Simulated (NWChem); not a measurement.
```tsv
	SMILES	formula	geometry optimised at
A	[NH2][InH][F]	InNH3F	PBE0/def2-SVP
B	C=C(F)B(N)F	C2H4BF2N	PBE-D3(BJ)/def2-SVP
C	S([Se]O)C	CH4OSSe	PBE-D3(BJ)/def2-SVP
D	C[O][Au]<-[NH3]	CH6AuNO	PBE-D3(BJ)/def2-SVP
```

**Question.** Rank by dipole moment, lowest first, as NWChem gives it at revPBE/def2-SVP; def2 core potentials past Kr. Flexible species stand in one conformer each, which need not be the lowest.

**Answer.** C (0.66 D), A (3.07 D), B (3.44 D), D (7.18 D)
